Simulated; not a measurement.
Results of a calculation; reference values are marked as such.
All-electron atom: Sm I in [Xe] 4f6 6s1.75 6p0.25 (fractional occupations, a model configuration).

Level of theory: Dirac Kohn-Sham, BLYP, spin-unpolarised, spherical densities, finite nucleus; open shells fill j = l - 1/2 first; Fermi nuclear charge, rms radius 5.0819 fm (a radial shooting solver on a logarithmic mesh with Libxc functionals).

Energy parts (eV):
total: -283941.67
kinetic: 307852.12
electron-nucleus: -695690.33
Hartree: 110350.27
exchange-correlation: -6453.74

Orbitals (lengths in bohr, moments of r in powers of bohr; <r^-3> diverges for s and p1/2; r(90%) holds 90 % of the orbital's charge):
orbital,occ.,eigenvalue (eV),r(90%),<1/r>,<r^-3>
1s1/2,2,-46631.58,0.0411,68.81,-
2s1/2,2,-7616.343,0.150,16.35,-
2p1/2,2,-7220.150,0.133,16.34,-
2p3/2,4,-6617.075,0.142,14.56,8891
3s1/2,2,-1668.109,0.374,5.944,-
3p1/2,2,-1497.450,0.367,5.859,-
3p3/2,4,-1375.363,0.385,5.412,1856
3d3/2,4,-1079.058,0.357,5.286,309.6
3d5/2,6,-1052.537,0.362,5.174,277.4
4s1/2,2,-331.1135,0.833,2.477,-
4p1/2,2,-265.6883,0.864,2.371,-
4p3/2,4,-238.8652,0.906,2.220,408.5
4d3/2,4,-131.1694,1.00,1.999,57.25
4d5/2,6,-126.3809,1.02,1.961,50.64
4f5/2,6,-2.6333,1.80,1.360,6.225
4f7/2,0,-2.0974,1.85,1.339,5.978
5s1/2,2,-43.1788,2.04,0.9433,-
5p1/2,2,-25.6971,2.35,0.8249,-
5p3/2,4,-22.1700,2.50,0.7700,52.81
5d3/2,0,-1.8678,5.39,0.4196,2.262
5d5/2,0,-1.6875,5.63,0.4043,1.898
6s1/2,1.75,-3.6223,6.34,0.2947,-
6p1/2,0.25,-1.3256,9.00,0.2127,-
6p3/2,0,-1.1392,9.63,0.1987,2.783

The highest occupied level is 6p1/2 at -1.326 eV. The configuration is held as typed, so some empty levels lie below it. Summed over all electrons, <r^2> = 88.61 bohr^2, which gives a Langevin (diamagnetic) susceptibility term of -70.2 x 10^-6 cm^3/mol. The electron density at the nucleus is 5.334e+05 e/bohr^3. The density falls to 0.001 e/bohr^3 at r = 5.27 bohr.

The calculation behind this took 0.23 s on one thread (processor not recorded).
